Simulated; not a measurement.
Values are calculated unless marked as measured or tabulated.
U2+, 90 electrons, occupied as [Rn] 5f3 7p1 (not the ground configuration). Level of theory: scalar-relativistic Kohn-Sham, BLYP, spin-unpolarised, spherical densities, finite nucleus; Fermi nuclear charge, rms radius 5.8571 fm (a radial shooting solver on a logarithmic mesh with Libxc functionals).

Normalised radial functions P(r) = r R(r), r in bohr:

```
   r/bohr * 5s, o 5p, + 5f (the largest magnitude, 1.5, reaches the edge; | marks zero, & curves that meet)
  0.00233                             &   *
 0.002735                             &    *
 0.003209                             +o   *
 0.003766                             +o   *
 0.004419                             +o   *
 0.005186                             +o   *
 0.006086                             + o  *
 0.007142                             + o  *
 0.008381                             + o *
 0.009835                             +  o*
  0.01163                             +  *o
  0.01365                             +*   o
  0.01602                             &    o
   0.0188                           * +     o
  0.02206                         *   +      o
  0.02589                       *     +      o
  0.03039                      *      +      o
  0.03566                     *       +      o
  0.04185                      *      +     o
  0.04911                       *     +   o
  0.05763                           * |&
  0.06762                          o  |+*
  0.07936                       o     | +   *
  0.09388                    o        | +       *
   0.1102                   o         |  +       *
   0.1293                    o        |   +    *
   0.1517                        o    |   * +
    0.178                         *   | o    +
   0.2089                  *          |       &
   0.2452             *               |       +    o
   0.2877               *             |      +      o
   0.3376                      *      |    +    o
   0.3962                             |o+ *
    0.465                    o       +|               *
   0.5456          o            +     |                       *
   0.6403     o             +         |                          *
   0.7575    o           +            |                       *
   0.8889        o     +              |                 *
    1.043             +o              |          *
    1.224             +      o        |     *
    1.437               +        o    | *
    1.686                 +         o |*
    1.978                   +        o*
    2.322                      +      &
    2.724                        +    &
    3.197                         +   &
    3.752                           + &
    4.403                            +&
    5.208                            +&
    6.112                             &
    7.172                             &
    8.417                             &
    9.877                             &
    11.59                             &
     13.6                             &
```

5s: eigenvalue -325.52 eV, 4 radial nodes at r = 0.0154, 0.0635, 0.164, 0.374 bohr, <r> = 0.667 bohr, 90 % of the charge inside 0.941 bohr. 5p: eigenvalue -222.91 eV, 3 radial nodes at r = 0.0597, 0.171, 0.405 bohr, <r> = 0.751 bohr, 90 % of the charge inside 1.07 bohr. 5f: eigenvalue -18.887 eV, 1 radial node at r = 0.438 bohr, <r> = 1.43 bohr, 90 % of the charge inside 2.31 bohr.

The calculation behind this took 0.15 s on one thread (processor not recorded).
